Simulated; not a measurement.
`F[Si](F)(F)CS` + H₂ → `C[Si](F)(F)F` + H₂S  (hydrogenolysis of a C–S bond)

Isolated molecules relaxed with PBE0-D4/def2-TZVP; ΔE leaves out vibrations. CBS: MP2 limit from def2 TZ/QZ plus the TZ coupled-cluster correction, frozen cores. This one scheme is used for every species. DFT in def2-TZVPP. B3LYP here is the variant with VWN-RPA as its local correlation; programs differ in this. One conformer a species, not always the lowest.

`F[Si](F)(F)CS`:

Z-matrix (Å, degrees):
```
Si
F 1 1.574
F 1 1.577 2 107.7
F 1 1.574 2 107.8 3 116.0
C 1 1.843 2 112.1 3 -120.2
S 5 1.810 1 112.1 2 -61.4
H 5 1.093 1 107.5 2 176.7
H 5 1.093 1 107.3 2 60.4
H 6 1.342 5 96.7 1 179.1
```

H₂:

Cartesian coordinates in Å:
```
H 0.220 0.074 0.292
H -0.220 -0.074 -0.292
```

`C[Si](F)(F)F`:

Z-matrix (Å, degrees):
```
C
Si 1 1.828
H 1 1.092 2 110.5
H 1 1.092 2 110.5 3 120.0
H 1 1.092 2 110.5 3 -120.0
F 2 1.579 1 111.8 3 179.9
F 2 1.579 1 111.8 3 -60.1
F 2 1.579 1 111.8 3 59.9
```

H₂S:

Z-matrix (Å, degrees):
```
S
H 1 1.341
H 1 1.341 2 92.3
```

CCSD(T)/CBS gives -94.4 kJ/mol.

(1) Another level gave -94.7 kJ/mol. Which?
A. PBE-D4/def2-TZVPP
B. ωB97X-V/def2-TZVPP
C. PBE0/def2-TZVPP
D. B3LYP/def2-TZVPP

Largest T1 diagnostic among the species: 0.011.

## Answers

(1) B. ωB97X-V -94.7, PBE-D4 -88.7, B3LYP -104.5, PBE0 -99.7 kJ/mol.

The D4 term adds +11.0 kJ/mol with B3LYP and +5.9 kJ/mol with PBE0; it sums over pairs of atoms, weighted by their polarisabilities, and B3LYP, whose exchange is more repulsive, gets the larger term. In def2-TZVPP, CCSD(T) changes the Hartree–Fock value by +18.5 kJ/mol (the triples alone add +4.9 kJ/mol) and MP2 changes it by +23.1 kJ/mol. From PBE to PBE0 (25 % exact exchange), in def2-TZVPP and without D4, ΔE moves by −4.2 kJ/mol.

CCSD(T)/CBS has its own doubt, a few kJ/mol and more with outer-core shells, so smaller differences from it don't rank the levels.

Wall-clock times of runs on species here (2 to 9 atoms): PBE-D4/def2-TZVPP single point (4 runs), 0.1 to 2.7 s each on 2 to 4 threads; wB97X-V/def2-TZVPP single point (4 runs), 0.15 to 8.5 s each on 2 to 4 threads; PBE0-D4/def2-TZVP vibrational analysis (3 runs), 0.15 to 71 s each on 2 threads; CCSD(T)/def2-TZVPP single point (4 runs), 0.1 s to 3.9 min each on 2 to 4 threads. The processor was Arm Neoverse V1 (where recorded). Some hosts were shared with other jobs. The program was a development build.
